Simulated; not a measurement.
Values are calculated unless marked as measured or tabulated.
Correlation energies from several functionals, in hartree. Species: Cm3+ [Rn] 5f7; H 1s1. Level of theory: non-relativistic Kohn-Sham, PBE, spin-polarised, spherical densities, point nucleus (a radial shooting solver on a logarithmic mesh with Libxc functionals). Every spin shell is full or empty, so the densities are truly spherical. Functionals are evaluated on that one density, not self-consistently.

| functional | Cm3+ | H |
|---|---|---|
| PW92 | -10.023 | -0.021956 |
| VWN5 | -10.062 | -0.021915 |
| PZ | -10.026 | -0.022096 |
| Wigner | -4.9818 | 0 |
| Chachiyo | -9.9128 | -0.021983 |
| PBE | -5.9755 | -0.0057073 |
| PBEsol | -6.6640 | -0.0076592 |
| LYP | -5.1395 | 0 |
| P86 | -6.6953 | -0.0023858 |
| PW91 | -6.4023 | -0.0063223 |
| OP (B88) | -5.0635 | 0 |
| TPSS | -5.9726 | 0 |
| SCAN | -6.0261 | 0 |
| r2SCAN | -6.0363 | 0 |

Time and hardware: of two timed runs behind this, the shorter took 0.07 s of wall time and the longer 0.34 s, on one thread (processor not recorded).
